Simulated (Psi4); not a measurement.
H$_{4}$Al$_{2}$Cl$_{4}$N$_{2}$, singlet, geometry from GFN2-xTB (such geometries of metal compounds can be far from the true shape); HF/STO-3G (Psi4).

This input is right and runs as meant.

Input for Psi4:
```
memory 2 GB

molecule {
0 1
  Al    1.40360769   -0.05099675   -0.00351083
  Al   -1.40345705    0.05111296    0.02057478
  N     0.05092467    1.39002055    0.04211067
  H     0.06737732    2.02949774   -0.75144030
  H     0.07950776    1.97980361    0.87298077
  Cl    2.36981653   -0.07336495    1.78020033
  Cl    2.22593445   -0.09407221   -1.85641160
  N    -0.05000619   -1.38931201    0.06192980
  H    -0.08038873   -2.03953521   -0.72242445
  H    -0.06384576   -1.96772137    0.90113016
  Cl   -2.33802841    0.09788747    1.82059530
  Cl   -2.25837189    0.06904878   -1.81793466
}

set basis sto-3g

energy('scf')
print_variables()
```

It converges to -2406.78237 Eh.

Edit:
```diff
-set basis sto-3g
+set basis sto-g
```

Task: What happens when this is run?

Result: The basis name is misspelt as sto-g. The program stops before any SCF cycle: `psi4.driver.qcdb.exceptions.BasisSetNotFound: BasisSet::construct: Unable to find a basis set for atom 1 for key BASIS among:`.

Edit:
```diff
 set basis sto-3g
+set basis_set df
```

Task: What happens when this is run?

Result: An option was typed that Psi4 doesn't have. The program stops before any SCF cycle: `Fatal Error: BASIS_SET is not a valid option.`.

Edit:
```diff
-}
```

Task: Predict the outcome of the edited job.

Result: The molecule block isn't closed. The program stops before any SCF cycle: `SyntaxError: '{' was never closed`.

Edit:
```diff
-  H    -0.08038873   -2.03953521   -0.72242445
+Hh    -0.08038873   -2.03953521   -0.72242445
```

Task: What happens when this is run?

Result: The element symbol of atom 9 was typed as Hh. The program stops before any SCF cycle: `qcelemental.exceptions.NotAnElementError: Hh`.

Edit:
```diff
+H    -0.08038873   -2.03953521   -0.72242445
```

Task: What does the program do after this edit?

Result: The line of atom 9 was pasted twice. The program stops before any SCF cycle: `qcelemental.exceptions.ValidationError: Following atoms are too close: [(8, np.int64(9), np.float64(0.0))]`.
